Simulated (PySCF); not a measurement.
## From a computed spectrum to the compound

A species of 11 atoms with charge 2 has these harmonic modes (PBE0, small Gaussian bases with core potentials, PySCF 2.14.0):

```tsv
cm⁻¹	km/mol	symmetry
273	1.0	e1
273	1.0	e1
328	3.4	a1
571	0.0	e2
571	0.0	e2
843	0.0	e2
843	0.0	e2
871	123.2	a1
896	6.3	e1
896	6.3	e1
959	0.0	e2
959	0.0	e2
1035	18.8	e1
1035	18.8	e1
1082	0.0	e2
1082	0.0	e2
1154	5.8	a1
1273	0.0	a2
1428	0.0	e2
1428	0.0	e2
1474	24.2	e1
1474	24.2	e1
3214	0.0	e2
3214	0.0	e2
3223	86.5	e1
3223	86.5	e1
3234	11.1	a1
```

Which species is it, and in which structure?

[Sm(Cp)]2+ (singlet in the valence; each metal's 4f electrons, 5 of them, lie in its core potential, out of spins and levels):
```xyz
11

Sm    0.0000    0.0000   -0.6781
C     1.2100    0.0000    1.5803
C     0.3739    1.1507    1.5803
C    -0.9789    0.7112    1.5803
C    -0.9789   -0.7112    1.5803
C     0.3739   -1.1507    1.5803
H     2.3043    0.0000    1.6283
H     0.7121    2.1915    1.6283
H    -1.8642    1.3544    1.6283
H    -1.8642   -1.3544    1.6283
H     0.7121   -2.1915    1.6283
```
Ideal gas at 298.15 K and 1 bar: S = 321.6 J/(mol K), Cp = 87.0 J/(mol K), H − H(0 K) = 15.7 kJ/mol (rigid rotor, harmonic modes, spin degeneracy alone, that of the 4f electrons in the core included). An lcecp potential fixes the number of 4f electrons, so in runs with it no electron can move into or out of that shell.
 The answer isn't unique; the calculation gave this one.

Time and hardware: the PySCF run behind this (11 atoms in its input) took 84 s of wall time on 2 threads of Arm Neoverse V1. The host was shared with other jobs.
